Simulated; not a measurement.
A set of 12 reactions (substitution), with CCSD(T)/CBS values in kJ/mol:

```csv
reaction,ΔE
`B[CH](Cl)[GeH3]` + HBr → `B[CH]([GeH3])Br` + HCl,-14.6
`NC(O)(F)C=S` + H–F → `NC(O)(F)F` + `C=S`,7.5
`COCC=N` + `CCO` → `CCOC` + `N=CCO`,-21.9
`B[CH](Cl)[GeH3]` + HBr → `Cl[CH]([GeH3])Br` + BH₃,90.8
`CN([SiH3])B[SiH3]` + `[CH3][Al]([NH2])[Cl]` → `C[NH][Al]([CH3])[Cl]` + `[SiH3]BN[SiH3]`,12.3
`CC(C)(C)CO` + `[NH2][Al]([OH])[SH]` → `C[NH][Al]([OH])[SH]` + `CC(C)CO`,54.3
`C[SiH2][TeH]` + `[CH3][GeH2][SeH]` → `[CH3][GeH2][Se]C` + `[SiH3][TeH]`,53.2
`OC[SiH2]F` + `OCO` → `OCOCO` + `F[SiH3]`,29.5
`C=CC(=O)OC` + `C#CO` → `C#COC(=O)OC` + `C=C`,27.4
`CC1(C)C=CC=C1` + `[F][Hf]([F])([F])[SH]` → `C[S][Hf]([F])([F])[F]` + `CC1C=CC=C1`,22.9
`COB(N)O[SiH3]` + `NBOCF` → `CNBOCF` + `NB(O)O[SiH3]`,-16.0
`CN1CCC1` + `C[O][GeH]([NH2])[Cl]` → `C[NH][GeH]([Cl])[O]C` + `C1CNC1`,27.1
```

Computed with an electronic-structure code on PBE0-D4/def2-TZVP structures; ΔE is electronic, products minus reactants. CBS: MP2 limit from def2 TZ/QZ plus the TZ coupled-cluster correction, frozen cores. This one scheme is used for every species. DFT in def2-TZVPP. B3LYP here is the variant with VWN-RPA as its local correlation; programs differ in this. Elements past krypton have def2 core potentials. For Br, Ge, Hf, Se, Te outer-core shells are correlated without core-valence functions, which leaves a few kJ/mol of doubt a bond. Scalar relativity is left out up to krypton. One conformer a species, not always the lowest. Close contacts that the SMILES don't draw, and that count in the energies: H···Hf 2.70 Å in `C[S][Hf]([F])([F])[F]`.

Question: Give the mean, mean absolute and largest difference (level minus CCSD(T)/CBS, kJ/mol) for: PBE-D4, r2SCAN-D4, B3LYP-D4, r2SCAN, PBE0, HF/def2-TZVPP, SCS-MP2/def2-TZVPP, CCSD/def2-TZVPP, CCSD(T)/def2-TZVPP, HF/def2-QZVPP, MP2/def2-QZVPP, SCS-MP2/def2-QZVPP, MP2/CBS(def2), CCSD/CBS(def2). (Best estimate.)

Answer: The calculation gave: 
```csv
level,mean,mean absolute,largest
PBE-D4,-0.7,4.1,-9.6
r2SCAN-D4,-0.8,4.6,-13.5
B3LYP-D4,-2.0,3.9,-10.0
r2SCAN,-1.2,5.0,-15.4
PBE0,-1.8,5.3,-14.4
HF/def2-TZVPP,-7.0,9.5,-39.8
SCS-MP2/def2-TZVPP,-2.1,3.1,-7.1
CCSD/def2-TZVPP,-1.8,3.0,-11.8
CCSD(T)/def2-TZVPP,-1.3,2.3,-7.5
HF/def2-QZVPP,-6.8,9.5,-39.5
MP2/def2-QZVPP,1.0,2.6,8.9
SCS-MP2/def2-QZVPP,-1.2,1.9,-7.4
MP2/CBS(def2),1.5,3.2,12.0
CCSD/CBS(def2),-0.5,1.2,-4.4
```

The largest T1 diagnostic in the set is 0.016, for `C=S` (customary mark 0.02).

CCSD(T)/CBS is a level of theory with its own doubt, and the functionals carry their triple-zeta basis error, so these figures describe this set and don't rank the functionals.

Wall times of runs on species here (2 to 18 atoms): PBE-D4/def2-TZVPP single point (46 runs), 0.2 to 7.5 s each on 2 to 4 threads, plus one NVIDIA H100 GPU for 4 of the runs; r2SCAN-D4/def2-TZVPP single point (46 runs), 0.5 to 11 s each on 2 to 4 threads, plus one NVIDIA H100 GPU for 4 of the runs; MP2/def2-QZVPP single point (37 runs), 4.5 to 72 s each on 2 to 4 threads, plus one NVIDIA H100 GPU for 7 of the runs; PBE0-D4/def2-TZVP vibrational analysis (29 runs), 1.2 s to 10 min each on 2 to 4 threads. They ran on various AMD EPYC, Arm Neoverse and Intel Xeon processors (where recorded). Some hosts and some GPUs were shared, and the program was a development build.
